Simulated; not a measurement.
Ionisation ladder of protactinium, from Pa LXVII to Pa LXXXVIII. Each ion is in the ground configuration listed by NIST, and IE = E(next ion) - E(this ion). All-electron calculation, scalar-relativistic Kohn-Sham, PBEsol, spin-polarised, spherical densities, finite nucleus; open shells are filled with parallel spins first (spin-orbit coupling, left out, can overturn this in heavy ions); Fermi nuclear charge, rms radius 5.6995 fm. Program: a radial shooting solver on a logarithmic mesh with Libxc functionals.

\begin{tabular}{lrrrrrrrrr}
species & configuration & E (hartree) & IE, Delta-SCF (eV) & -e(HOMO) (eV) & HOMO & <r> HOMO (bohr) & IE, NIST (eV) & kind & error (eV) \\ \hline
Pa LXVII & [Ar] 3d7 & -22874.2936 & 7760.4 & 7680.8 & 3d down & 0.133 & 7690 & theory & +70.4 \\
Pa LXVIII & [Ar] 3d6 & -22589.1047 & 7929.2 & 7849.5 & 3d down & 0.132 & 7870 & theory & +59.2 \\
Pa LXIX & [Ar] 3d5 & -22297.7130 & 8146.8 & 8064.3 & 3d up & 0.131 & 8040 & theory & +106.8 \\
Pa LXX & [Ar] 3d4 & -21998.3235 & 8321.8 & 8238.8 & 3d up & 0.131 & 8410 & theory & -88.2 \\
Pa LXXI & [Ar] 3d3 & -21692.5044 & 8497.6 & 8414.2 & 3d up & 0.130 & 8590 & theory & -92.4 \\
Pa LXXII & [Ar] 3d2 & -21380.2249 & 8674.0 & 8590.3 & 3d up & 0.129 & 8780 & theory & -106.0 \\
Pa LXXIII & [Ar] 3d1 & -21061.4615 & 8850.8 & 8767.0 & 3d up & 0.128 & 8960 & theory & -109.2 \\
Pa LXXIV & [Ar] & -20736.2015 & 9728.5 & 9656.9 & 3p & 0.143 & 9460 & theory & +268.5 \\
Pa LXXV & [Ne] 3s2 3p5 & -20378.6873 & 9884.7 & 9813.6 & 3p down & 0.143 & 9620 & theory & +264.7 \\
Pa LXXVI & [Ne] 3s2 3p4 & -20015.4310 & 10038.1 & 9968.5 & 3p down & 0.142 & 9790 & theory & +248.1 \\
Pa LXXVII & [Ne] 3s2 3p3 & -19646.5374 & 10240.3 & 10166.3 & 3p up & 0.142 & 9950 & theory & +290.3 \\
Pa LXXVIII & [Ne] 3s2 3p2 & -19270.2119 & 10399.5 & 10325.9 & 3p up & 0.141 & 11100 & theory & -700.5 \\
Pa LXXIX & [Ne] 3s2 3p1 & -18888.0358 & 10555.8 & 10483.7 & 3p up & 0.140 & 11290 & theory & -734.2 \\
Pa LXXX & [Ne] 3s2 & -18500.1176 & 11699.2 & 11631.4 & 3s & 0.139 & 11660 & theory & +39.2 \\
Pa LXXXI & [Ne] 3s1 & -18070.1810 & 11874.9 & 11806.2 & 3s up & 0.139 & 11840 & theory & +34.9 \\
Pa LXXXII & [Ne] & -17633.7870 & 25645 & 25447 & 2p & 0.0532 & 24660 & theory & +985.3 \\
Pa LXXXIII & [He] 2s2 2p5 & -16691.3396 & 26069 & 25872 & 2p down & 0.0529 & 25080 & theory & +989.2 \\
Pa LXXXIV & [He] 2s2 2p4 & -15733.3146 & 26485 & 26292 & 2p down & 0.0526 & 25540 & theory & +944.6 \\
Pa LXXXV & [He] 2s2 2p3 & -14760.0237 & 27047 & 26840 & 2p up & 0.0523 & 25970 & theory & +1076.6 \\
Pa LXXXVI & [He] 2s2 2p2 & -13766.0782 & 27481 & 27276 & 2p up & 0.0520 & 30230 & theory & -2749.0 \\
Pa LXXXVII & [He] 2s2 2p1 & -12756.1687 & 27907 & 27706 & 2p up & 0.0518 & 30800 & theory & -2893.3 \\
Pa LXXXVIII & [He] 2s2 & -11730.6178 & 31607 & 31442 & 2s & 0.0563 & 31520 & theory & +86.8 \\
\end{tabular}

Reference values: NIST Atomic Spectra Database (exp. = measured, semi-emp. = semi-empirical, theory = theoretical value adopted there). The ionisation energy per charge of the ion left behind rises most, in proportion, at Pa LXXXII ([Ne]), from 146.60 to 312.75 eV. Open shells are spherical and high-spin; term and fine-structure splittings are not resolved. Spin-orbit splitting is averaged out at the scalar-relativistic level.

Time and hardware: 23 timed runs behind this needed 0.04 to 0.12 s of wall time each (median 0.1 s), on one thread (processor not recorded).
